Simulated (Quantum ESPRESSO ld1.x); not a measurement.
Results of a calculation; reference values are marked as such.
Fm XLIV, configuration [Kr] 4d10 4f11. Code: ld1.x of Quantum ESPRESSO 7.5. Model: Dirac Kohn-Sham, LDA (Slater exchange, Hedin-Lundqvist correlation), spin-unpolarised, spherical densities, point nucleus; open shells fill j = l - 1/2 first.

Spin-orbit splittings of the eigenvalues, e(l+1/2) - e(l-1/2), with zeta = 2 splitting/(2l+1) and mean radii in bohr:

shell  occ.  splitting (eV)  zeta (eV)  <r> j=l-1/2  <r> j=l+1/2
2p        6            5856       3904      0.03948      0.05087
3p        6            1388      925.3       0.1205       0.1406
3d       10           267.2      106.9       0.1206       0.1263
4p        6           400.3      266.9       0.2694       0.3045
4d       10           73.63      29.45       0.2951       0.3047
4f       11           21.70      6.200       0.2809       0.2852
5p        0           147.7      98.47       0.5060       0.5537

Cost: the run behind this took 1.4 s of wall time on one thread (processor not recorded).
